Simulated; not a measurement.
The numbers below are computed, except where a source is named.
The protactinium ion Pa11+, 80 electrons, occupied as [Hg]. Level of theory: scalar-relativistic Kohn-Sham, BLYP, spin-polarised, spherical densities, finite nucleus; Fermi nuclear charge, rms radius 5.6995 fm (a radial shooting solver on a logarithmic mesh with Libxc functionals).

Unscreened Slater integrals over Kohn-Sham orbitals (eV). They are taken over the spin-up orbitals.

integral,value
"F0(6s,6s)",18.013
"F0(6s,5d)",20.817
"G2(6s,5d)",3.7913
"F0(6s,5p)",21.442
"G1(6s,5p)",2.1051
"F0(6s,5s)",21.864
"G0(6s,5s)",1.2945
"F0(5d,5d)",27.791
"F2(5d,5d)",14.825
"F4(5d,5d)",10.137
"F0(5d,5p)",29.670
"F2(5d,5p)",15.600
"G1(5d,5p)",19.465
"G3(5d,5p)",12.311
"F0(5d,5s)",30.908
"G2(5d,5s)",13.691
"F0(5p,5p)",32.124
"F2(5p,5p)",17.373
"F0(5p,5s)",33.827
"G1(5p,5s)",22.488
"F0(5s,5s)",35.964

Timing: the calculation behind this took 0.28 s of wall time on one thread (processor not recorded).
